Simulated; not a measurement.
Ionisation of neutral berkelium, [Rn] 5f9 7s2, to [Rn] 5f9 7s1 as the strength of local exchange is varied. All-electron calculation, Dirac Kohn-Sham, Slater X-alpha exchange (alpha = 2/3 is LDA exchange), no correlation, spin-unpolarised, spherical densities, finite nucleus; open shells fill j = l - 1/2 first; Fermi nuclear charge, rms radius 5.82 fm (estimated from 0.836 A^(1/3) + 0.57 fm). Program: a radial shooting solver on a logarithmic mesh with Libxc functionals.

alpha,E(Bk) (hartree),exchange (hartree),IE (eV),-e of the level emptied (eV),<r> of it (bohr)
0.56,-32092.7785,-420.8687,5.378,2.846 (7s1/2),4.166
0.586,-32112.3252,-440.6966,5.497,2.947 (7s1/2),4.139
0.625,-32141.6692,-470.4852,5.679,3.107 (7s1/2),4.097
0.667,-32173.3023,-502.6282,5.882,3.287 (7s1/2),4.051
0.703,-32200.4429,-530.2312,6.060,3.447 (7s1/2),4.013
0.761,-32244.2203,-574.8034,6.356,3.715 (7s1/2),3.951
0.952,-32388.8282,-722.4620,7.389,4.671 (7s1/2),3.758
0.959,-32394.1408,-727.8991,7.429,4.708 (7s1/2),3.751

NIST Atomic Spectra Database: 6.198 eV (measured). The Delta-SCF value meets it near alpha = 0.73. Spin polarisation and multiplet splitting are left out, so open shells lie too high by an amount that depends on their filling.

Beside tabulated values, note that spin-unpolarised runs miss the spin-polarisation part of the exchange energy of open shells.

Time and hardware: 16 timed runs behind this took 0.15 to 0.85 s of wall time each (median 0.16 s), on one thread (processor not recorded).
